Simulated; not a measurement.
## Nudged elastic band run: BH6NO2

The input (input.yaml):

```yaml
crystal:
  periodic: [false, false, false]
  atoms:
    - { symbol: B, position_ang: [0.171421, -0.761509, 0.213975] }
    - { symbol: "N", position_ang: [0.004677, -0.227287, 1.513686] }
    - { symbol: H, position_ang: [-0.872656, -0.110508, 1.972484] }
    - { symbol: H, position_ang: [0.794489, -0.022723, 2.088813] }
    - { symbol: O, position_ang: [1.432403, -0.943769, -0.261081] }
    - { symbol: H, position_ang: [1.445273, -1.286335, -1.140545] }
    - { symbol: O, position_ang: [-0.876978, -1.099018, -0.596664] }
    - { symbol: H, position_ang: [-1.735633, -0.945218, -0.241175] }
    - { symbol: H, position_ang: [-0.545046, 3.439865, 1.13988] }
    - { symbol: H, position_ang: [-0.367652, 2.713401, 1.134626] }
basis:
  gaussian: { orbitals: def2-SVP }
hamiltonian:
  xc: hf
neb:
  order_check: false
  images: 7
  f_tol: 0.05
  max_iterations: 60
  final_atoms:
    - { symbol: B, position_ang: [0.00284971, 0.06000166, -1.34528631] }
    - { symbol: "N", position_ang: [0.0456137, 0.10003103, 2.38862976] }
    - { symbol: H, position_ang: [-0.54776242, -0.64239947, 2.72094354] }
    - { symbol: H, position_ang: [0.94180602, -0.02743185, 2.83028773] }
    - { symbol: O, position_ang: [1.03127627, 0.15491319, -0.48200695] }
    - { symbol: H, position_ang: [0.77388152, 0.14687058, 0.43503614] }
    - { symbol: O, position_ang: [-1.29022017, -0.03289204, -0.94137375] }
    - { symbol: H, position_ang: [-1.39852404, -0.02204213, -0.00259914] }
    - { symbol: H, position_ang: [0.22419536, 0.05647026, -2.52259852] }
    - { symbol: H, position_ang: [-0.33281795, 0.96337779, 2.7429665] }
  initial_path:
    images:
      - { positions_ang: [[0.171421, -0.761509, 0.213975], [0.004677, -0.227287, 1.513686], [-0.872656, -0.110508, 1.972484], [0.794489, -0.022723, 2.088813], [1.432403, -0.943769, -0.261081], [1.445273, -1.286335, -1.140545], [-0.876978, -1.099018, -0.596664], [-1.735633, -0.945218, -0.241175], [-0.545046, 3.439865, 1.13988], [-0.367652, 2.713401, 1.134626]] }
      - { positions_ang: [[0.1311773, -0.59182184, 0.16497961], [-0.00387146, -0.12393087, 1.60987567], [-0.88539069, -0.08028152, 2.08938395], [0.80643323, 0.11093121, 2.16808461], [1.3857443, -0.7596445, -0.35838029], [1.46554016, -1.25909817, -1.02093438], [-0.95653825, -0.86371355, -0.62480494], [-1.73395439, -0.94790589, -0.27982298], [-0.44699766, 2.92359997, 0.92510508], [-0.31184455, 2.34876416, 1.15051266]] }
      - { positions_ang: [[0.0909336, -0.42213467, 0.11598422], [-0.01241992, -0.02057474, 1.70606534], [-0.89812539, -0.05005505, 2.2062839], [0.81837747, 0.24458541, 2.24735622], [1.3390856, -0.57551999, -0.45567957], [1.48580732, -1.23186134, -0.90132375], [-1.0360985, -0.62840911, -0.65294587], [-1.73227578, -0.95059379, -0.31847097], [-0.34894932, 2.40733495, 0.71033016], [-0.2560371, 1.98412733, 1.16639932]] }
      - { positions_ang: [[0.05068991, -0.25244751, 0.06698883], [-0.02096837, 0.08278139, 1.80225502], [-0.91086008, -0.01982857, 2.32318385], [0.8303217, 0.37823962, 2.32662783], [1.29242689, -0.39139549, -0.55297886], [1.50607448, -1.20462451, -0.78171313], [-1.11565874, -0.39310466, -0.68108681], [-1.73059716, -0.95328168, -0.35711895], [-0.25090098, 1.89106992, 0.49555524], [-0.20022964, 1.61949049, 1.18228598]] }
      - { positions_ang: [[0.01044621, -0.08276034, 0.01799344], [-0.02951683, 0.18613752, 1.89844469], [-0.92359477, 0.0103979, 2.44008379], [0.84226593, 0.51189383, 2.40589944], [1.24576819, -0.20727099, -0.65027814], [1.52634164, -1.17738768, -0.6621025], [-1.19521899, -0.15780021, -0.70922775], [-1.72891855, -0.95596958, -0.39576693], [-0.15285263, 1.3748049, 0.28078032], [-0.14442219, 1.25485365, 1.19817264]] }
      - { positions_ang: [[0.00854708, -0.04706984, -0.3228265], [-0.0107342, 0.16461089, 2.02099096], [-0.82963668, -0.15280144, 2.51029873], [0.86715096, 0.37706241, 2.51199651], [1.19214521, -0.11672494, -0.60821034], [1.33822661, -0.84632311, -0.38781784], [-1.21896929, -0.12657317, -0.76726425], [-1.64631992, -0.72248771, -0.29747498], [-0.05859064, 1.04522124, -0.42006439], [-0.19152113, 1.18198468, 1.58437111]] }
      - { positions_ang: [[0.00664796, -0.01137934, -0.66364644], [0.00804843, 0.14308427, 2.14353722], [-0.7356786, -0.31600078, 2.58051367], [0.89203598, 0.24223099, 2.61809358], [1.13852223, -0.0261789, -0.56614255], [1.15011158, -0.51525855, -0.11353318], [-1.24271958, -0.09534613, -0.82530075], [-1.56372129, -0.48900585, -0.19918304], [0.03567136, 0.71563758, -1.1209091], [-0.23862007, 1.10911572, 1.97056957]] }
      - { positions_ang: [[0.00474883, 0.02431116, -1.00446637], [0.02683107, 0.12155765, 2.26608349], [-0.64172051, -0.47920013, 2.6507286], [0.916921, 0.10739957, 2.72419066], [1.08489925, 0.06436715, -0.52407475], [0.96199655, -0.18419398, 0.16075148], [-1.26646988, -0.06411908, -0.88333725], [-1.48112267, -0.25552399, -0.10089109], [0.12993336, 0.38605392, -1.82175381], [-0.28571901, 1.03624675, 2.35676804]] }
      - { positions_ang: [[0.00284971, 0.06000166, -1.34528631], [0.0456137, 0.10003103, 2.38862976], [-0.54776242, -0.64239947, 2.72094354], [0.94180602, -0.02743185, 2.83028773], [1.03127627, 0.15491319, -0.48200695], [0.77388152, 0.14687058, 0.43503614], [-1.29022017, -0.03289204, -0.94137375], [-1.39852404, -0.02204213, -0.00259914], [0.22419536, 0.05647026, -2.52259852], [-0.33281795, 0.96337779, 2.7429665]] }
```

Launched with:

```bash
$ dft run input.yaml --threads 1 --pin off --max-ram 2048MiB --backend cpu --events-out ev --progress --plain --runs-dir out
```

Output, in part (warnings, iteration lines):

```
NEB end point (image 0): max|allowed force component| = 2.309e-2 eV/Å (the criterion of neb.relax_end_points is 1.000e-2)
NEB end point (image 8): max|allowed force component| = 2.656e-2 eV/Å (the criterion of neb.relax_end_points is 1.000e-2)
NEB iter   1: max|band force component| = 3.643e1 eV/Å  barrier→ = 17.3216 eV  barrier← = 16.9003 eV  Δτ_max = 0.2000 Å  (317 SCF iters)
NEB iter   2: max|band force component| = 1.409e1 eV/Å  barrier→ = 7.3179 eV  barrier← = 6.8966 eV  Δτ_max = 0.2000 Å  (228 SCF iters)
NEB iter   3: max|band force component| = 5.293e0 eV/Å  barrier→ = 3.5978 eV  barrier← = 3.1766 eV  Δτ_max = 0.2000 Å  (219 SCF iters)
NEB iter   4: max|band force component| = 3.537e0 eV/Å  barrier→ = 2.2256 eV  barrier← = 1.8043 eV  Δτ_max = 0.2000 Å  (218 SCF iters)
NEB iter   5: max|band force component| = 1.347e0 eV/Å  barrier→ = 1.7227 eV  barrier← = 1.3014 eV  Δτ_max = 0.2000 Å  (217 SCF iters)
NEB iter   6: max|band force component| = 3.549e0 eV/Å  barrier→ = 2.3586 eV  barrier← = 1.9373 eV  Δτ_max = 0.1016 Å  (232 SCF iters)
NEB iter   7: max|band force component| = 1.021e0 eV/Å  barrier→ = 2.3223 eV  barrier← = 1.9010 eV  Δτ_max = 0.1875 Å  (224 SCF iters)
NEB iter   8: max|band force component| = 5.121e-1 eV/Å  barrier→ = 2.0540 eV  barrier← = 1.6328 eV  Δτ_max = 0.1924 Å  (226 SCF iters)
NEB iter   9: max|band force component| = 7.830e-1 eV/Å  barrier→ = 1.6798 eV  barrier← = 1.2585 eV  Δτ_max = 0.1009 Å  (226 SCF iters)
NEB iter  10: max|band force component| = 6.114e-1 eV/Å  barrier→ = 1.5368 eV  barrier← = 1.1155 eV  Δτ_max = 0.0991 Å  (218 SCF iters)
NEB iter  11: max|band force component| = 1.771e0 eV/Å  barrier→ = 1.4231 eV  barrier← = 1.0018 eV  CI = image 3  Δτ_max = 0.0997 Å  (217 SCF iters)
NEB iter  12: max|band force component| = 2.024e0 eV/Å  barrier→ = 1.5451 eV  barrier← = 1.1238 eV  CI = image 3  Δτ_max = 0.1004 Å  (224 SCF iters)
NEB iter  13: max|band force component| = 2.326e0 eV/Å  barrier→ = 1.5235 eV  barrier← = 1.1022 eV  CI = image 3  Δτ_max = 0.1967 Å  (216 SCF iters)
NEB iter  14: max|band force component| = 2.532e0 eV/Å  barrier→ = 1.4904 eV  barrier← = 1.0691 eV  CI = image 3  Δτ_max = 0.1966 Å  (223 SCF iters)
NEB iter  15: max|band force component| = 3.690e0 eV/Å  barrier→ = 2.1397 eV  barrier← = 1.7185 eV  CI = image 3  Δτ_max = 0.1964 Å  (222 SCF iters)
NEB iter  16: max|band force component| = 3.418e0 eV/Å  barrier→ = 2.4521 eV  barrier← = 2.0308 eV  CI = image 3  Δτ_max = 0.1960 Å  (223 SCF iters)
NEB iter  17: max|band force component| = 2.943e0 eV/Å  barrier→ = 1.8481 eV  barrier← = 1.4268 eV  CI = image 3  Δτ_max = 0.1981 Å  (227 SCF iters)
NEB iter  18: max|band force component| = 2.822e0 eV/Å  barrier→ = 1.4598 eV  barrier← = 1.0385 eV  CI = image 3  Δτ_max = 0.1986 Å  (225 SCF iters)
NEB iter  19: max|band force component| = 2.583e0 eV/Å  barrier→ = 1.4657 eV  barrier← = 1.0444 eV  CI = image 3  Δτ_max = 0.2000 Å  (230 SCF iters)
NEB iter  20: max|band force component| = 2.568e0 eV/Å  barrier→ = 2.6256 eV  barrier← = 2.2043 eV  CI = image 3  Δτ_max = 0.2000 Å  (224 SCF iters)
NEB iter  21: max|band force component| = 2.608e0 eV/Å  barrier→ = 1.9196 eV  barrier← = 1.4984 eV  CI = image 3  Δτ_max = 0.2000 Å  (224 SCF iters)
NEB iter  22: max|band force component| = 2.462e0 eV/Å  barrier→ = 1.5265 eV  barrier← = 1.1052 eV  CI = image 3  Δτ_max = 0.1991 Å  (225 SCF iters)
NEB iter  23: max|band force component| = 1.965e0 eV/Å  barrier→ = 1.4927 eV  barrier← = 1.0714 eV  CI = image 3  Δτ_max = 0.2000 Å  (229 SCF iters)
NEB iter  24: max|band force component| = 3.573e0 eV/Å  barrier→ = 2.7451 eV  barrier← = 2.3238 eV  CI = image 3  Δτ_max = 0.2000 Å  (221 SCF iters)
NEB iter  25: max|band force component| = 2.336e0 eV/Å  barrier→ = 1.7551 eV  barrier← = 1.3338 eV  CI = image 3  Δτ_max = 0.1979 Å  (223 SCF iters)
NEB iter  26: max|band force component| = 2.472e0 eV/Å  barrier→ = 1.3803 eV  barrier← = 0.9590 eV  CI = image 3  Δτ_max = 0.2000 Å  (222 SCF iters)
NEB iter  27: max|band force component| = 2.785e0 eV/Å  barrier→ = 1.4535 eV  barrier← = 1.0322 eV  CI = image 4  Δτ_max = 0.1989 Å  (223 SCF iters)
NEB iter  28: max|band force component| = 1.702e0 eV/Å  barrier→ = 1.1211 eV  barrier← = 0.6998 eV  CI = image 4  Δτ_max = 0.1973 Å  (226 SCF iters)
NEB iter  29: max|band force component| = 1.075e0 eV/Å  barrier→ = 1.0427 eV  barrier← = 0.6214 eV  CI = image 4  Δτ_max = 0.2000 Å  (219 SCF iters)
NEB iter  30: max|band force component| = 1.208e0 eV/Å  barrier→ = 1.0700 eV  barrier← = 0.6488 eV  CI = image 4  Δτ_max = 0.1991 Å  (219 SCF iters)
NEB iter  31: max|band force component| = 3.003e0 eV/Å  barrier→ = 1.2721 eV  barrier← = 0.8508 eV  CI = image 4  Δτ_max = 0.0996 Å  (214 SCF iters)
NEB iter  32: max|band force component| = 2.701e0 eV/Å  barrier→ = 1.3832 eV  barrier← = 0.9619 eV  CI = image 4  Δτ_max = 0.1991 Å  (227 SCF iters)
NEB iter  33: max|band force component| = 3.009e0 eV/Å  barrier→ = 1.8015 eV  barrier← = 1.3803 eV  CI = image 4  Δτ_max = 0.1919 Å  (224 SCF iters)
NEB iter  34: max|band force component| = 2.711e0 eV/Å  barrier→ = 1.7750 eV  barrier← = 1.3537 eV  CI = image 4  Δτ_max = 0.2000 Å  (217 SCF iters)
NEB iter  35: max|band force component| = 4.119e0 eV/Å  barrier→ = 1.8266 eV  barrier← = 1.4053 eV  CI = image 4  Δτ_max = 0.1991 Å  (223 SCF iters)
NEB iter  36: max|band force component| = 3.333e0 eV/Å  barrier→ = 1.4827 eV  barrier← = 1.0614 eV  CI = image 4  Δτ_max = 0.1985 Å  (225 SCF iters)
NEB iter  37: max|band force component| = 3.903e0 eV/Å  barrier→ = 1.8406 eV  barrier← = 1.4193 eV  CI = image 3  Δτ_max = 0.2000 Å  (227 SCF iters)
NEB iter  38: max|band force component| = 2.144e0 eV/Å  barrier→ = 1.7023 eV  barrier← = 1.2810 eV  CI = image 3  Δτ_max = 0.2000 Å  (217 SCF iters)
NEB iter  39: max|band force component| = 2.448e0 eV/Å  barrier→ = 1.6489 eV  barrier← = 1.2276 eV  CI = image 3  Δτ_max = 0.1978 Å  (212 SCF iters)
NEB iter  40: max|band force component| = 2.260e0 eV/Å  barrier→ = 1.8191 eV  barrier← = 1.3979 eV  CI = image 3  Δτ_max = 0.2000 Å  (225 SCF iters)
NEB iter  41: max|band force component| = 2.328e0 eV/Å  barrier→ = 1.8661 eV  barrier← = 1.4448 eV  CI = image 3  Δτ_max = 0.1967 Å  (224 SCF iters)
NEB iter  42: max|band force component| = 2.404e0 eV/Å  barrier→ = 1.8079 eV  barrier← = 1.3866 eV  CI = image 3  Δτ_max = 0.1974 Å  (227 SCF iters)
NEB iter  43: max|band force component| = 2.051e0 eV/Å  barrier→ = 1.5651 eV  barrier← = 1.1438 eV  CI = image 3  Δτ_max = 0.1969 Å  (223 SCF iters)
NEB iter  44: max|band force component| = 1.982e0 eV/Å  barrier→ = 1.4699 eV  barrier← = 1.0486 eV  CI = image 3  Δτ_max = 0.1977 Å  (225 SCF iters)
NEB iter  45: max|band force component| = 1.726e0 eV/Å  barrier→ = 1.3398 eV  barrier← = 0.9185 eV  CI = image 3  Δτ_max = 0.1966 Å  (221 SCF iters)
NEB iter  46: max|band force component| = 1.586e0 eV/Å  barrier→ = 1.3258 eV  barrier← = 0.9045 eV  CI = image 3  Δτ_max = 0.2000 Å  (226 SCF iters)
NEB iter  47: max|band force component| = 1.833e0 eV/Å  barrier→ = 1.2577 eV  barrier← = 0.8364 eV  CI = image 3  Δτ_max = 0.2000 Å  (222 SCF iters)
NEB iter  48: max|band force component| = 2.204e0 eV/Å  barrier→ = 1.3786 eV  barrier← = 0.9573 eV  CI = image 3  Δτ_max = 0.1987 Å  (222 SCF iters)
NEB iter  49: max|band force component| = 2.942e0 eV/Å  barrier→ = 1.6093 eV  barrier← = 1.1881 eV  CI = image 3  Δτ_max = 0.2000 Å  (224 SCF iters)
NEB iter  50: max|band force component| = 2.620e0 eV/Å  barrier→ = 1.7101 eV  barrier← = 1.2888 eV  CI = image 3  Δτ_max = 0.2000 Å  (222 SCF iters)
NEB iter  51: max|band force component| = 2.688e0 eV/Å  barrier→ = 1.8418 eV  barrier← = 1.4205 eV  CI = image 3  Δτ_max = 0.1993 Å  (224 SCF iters)
NEB iter  52: max|band force component| = 3.430e0 eV/Å  barrier→ = 1.8985 eV  barrier← = 1.4772 eV  CI = image 3  Δτ_max = 0.1984 Å  (224 SCF iters)
NEB iter  53: max|band force component| = 3.682e0 eV/Å  barrier→ = 1.9574 eV  barrier← = 1.5361 eV  CI = image 3  Δτ_max = 0.1865 Å  (227 SCF iters)
NEB iter  54: max|band force component| = 3.782e0 eV/Å  barrier→ = 2.3406 eV  barrier← = 1.9193 eV  CI = image 3  Δτ_max = 0.1968 Å  (223 SCF iters)
NEB iter  55: max|band force component| = 3.278e0 eV/Å  barrier→ = 2.5733 eV  barrier← = 2.1520 eV  CI = image 3  Δτ_max = 0.1992 Å  (226 SCF iters)
NEB iter  56: max|band force component| = 2.551e0 eV/Å  barrier→ = 2.8473 eV  barrier← = 2.4260 eV  CI = image 3  Δτ_max = 0.1990 Å  (225 SCF iters)
NEB iter  57: max|band force component| = 2.334e0 eV/Å  barrier→ = 3.0514 eV  barrier← = 2.6301 eV  CI = image 3  Δτ_max = 0.1983 Å  (223 SCF iters)
NEB iter  58: max|band force component| = 1.937e0 eV/Å  barrier→ = 3.0775 eV  barrier← = 2.6562 eV  CI = image 3  Δτ_max = 0.1981 Å  (222 SCF iters)
NEB iter  59: max|band force component| = 1.483e0 eV/Å  barrier→ = 2.9936 eV  barrier← = 2.5723 eV  CI = image 3  Δτ_max = 0.2000 Å  (224 SCF iters)
NEB iter  60: max|band force component| = 9.060e-1 eV/Å  barrier→ = 2.9478 eV  barrier← = 2.5265 eV  CI = image 3  Δτ_max = 0.1000 Å  (223 SCF iters)
Error: NEB band did not converge after 60 iterations: max|band force component| = 9.06e-1 eV/Å (threshold 5.0e-2); raise `neb.max_iterations` in a new run, which can start from the last band evaluated (`neb.initial_path`, with `crystal.atoms` and `neb.final_atoms` set to its first and last images), …
```

It did not converge within its limit. The band didn't meet its force threshold, so its energies are provisional: the largest band force was still 0.91 eV/Å, and over the last iterations the top moved between 2.95 and 3.08 eV. Neighbouring images lie up to 2.9 Å apart, so the band is torn or far too coarse. The orbitals stay closed-shell, which can raise the energy where a bond breaks towards radicals; this wasn't checked here.

Final band (atoms are numbered from 1 in the order of the input):

```json
{"image": "0", "path coordinate (Å)": "0.00", "energy (eV)": "0.00", "B1–N2 (Å)": "1.42", "H9–H10 (Å)": "0.75", "B1–H9 (Å)": "4.36"}
{"image": "1", "path coordinate (Å)": "2.93", "energy (eV)": "0.03", "B1–N2 (Å)": "1.41", "H9–H10 (Å)": "0.75", "B1–H9 (Å)": "3.71"}
{"image": "2", "path coordinate (Å)": "5.86", "energy (eV)": "0.00", "B1–N2 (Å)": "1.41", "H9–H10 (Å)": "0.75", "B1–H9 (Å)": "4.29"}
{"image": "3", "path coordinate (Å)": "8.79", "energy (eV)": "2.95", "B1–N2 (Å)": "1.55", "H9–H10 (Å)": "1.18", "B1–H9 (Å)": "1.76"}
{"image": "4", "path coordinate (Å)": "10.34", "energy (eV)": "0.74", "B1–N2 (Å)": "1.73", "H9–H10 (Å)": "2.51", "B1–H9 (Å)": "1.23"}
{"image": "5", "path coordinate (Å)": "11.88", "energy (eV)": "0.78", "B1–N2 (Å)": "2.53", "H9–H10 (Å)": "2.78", "B1–H9 (Å)": "1.19"}
{"image": "6", "path coordinate (Å)": "13.43", "energy (eV)": "0.67", "B1–N2 (Å)": "3.22", "H9–H10 (Å)": "3.56", "B1–H9 (Å)": "1.20"}
{"image": "7", "path coordinate (Å)": "14.98", "energy (eV)": "0.48", "B1–N2 (Å)": "3.52", "H9–H10 (Å)": "4.48", "B1–H9 (Å)": "1.20"}
{"image": "8", "path coordinate (Å)": "16.53", "energy (eV)": "0.42", "B1–N2 (Å)": "3.73", "H9–H10 (Å)": "5.37", "B1–H9 (Å)": "1.20"}
```

Run time: 8.1 min on 1 thread of Arm Neoverse V1, on a shared host, peak memory 0.14 GiB.
